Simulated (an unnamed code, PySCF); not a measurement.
Gas-phase reaction in SMILES: C[SiH](Cl)N[SiH3] -> C[Si](Cl)N[SiH3] + H atom (the H-Si bond at the site shown breaks; other sites are not compared here)
Each molecule is optimised on its own at B3LYP-D3(BJ)/def2-TZVP (unnamed code), one conformer each, not searched for the lowest. Frequencies are from the unnamed code or PySCF.
Geometry of the first species:
```xyz
13

Si     0.6194     0.4621    -0.5705
C      1.5142    -1.1142    -0.9724
Cl     1.2633     1.0615     1.3231
N     -1.0862     0.2670    -0.6236
Si    -2.0752    -0.9955     0.0393
H      0.9671     1.5715    -1.4799
H      1.2335    -1.4690    -1.9662
H      2.5924    -0.9485    -0.9526
H      1.2811    -1.8954    -0.2481
H     -1.5857     1.1041    -0.8959
H     -2.8239    -0.5511     1.2391
H     -1.1775    -2.1096     0.4098
H     -3.0628    -1.4643    -0.9619
```

Wanted: bond dissociation energy (enthalpy at 298 K, with B3LYP-D3(BJ) rigid-rotor harmonic-oscillator terms), in kcal/mol. Correlated levels leave the core frozen unless marked. Open shells are spin-unrestricted. Spin-orbit coupling is left out. Non-relativistic. Basis-set limits of correlation are two-point, X^-3; Hartree-Fock from the larger set.

CCSD(T)/CBS(cc-pV(T+d)Z,cc-pV(Q+d)Z) (unnamed code) gives 94.4 kcal/mol.

### Question
Another calculation gave 94.1 kcal/mol. Which level was it?
A) B2PLYP/def2-TZVPD (unnamed code)
B) BLYP/def2-TZVPD (unnamed code)
C) revPBE/def2-TZVPD (unnamed code)
D) wB97M-V/def2-TZVPD (unnamed code)

### Answer
D, wB97M-V/def2-TZVPD (unnamed code). The others give 87.5 (BLYP), 84.4 (revPBE), 90.8 (B2PLYP) kcal/mol.
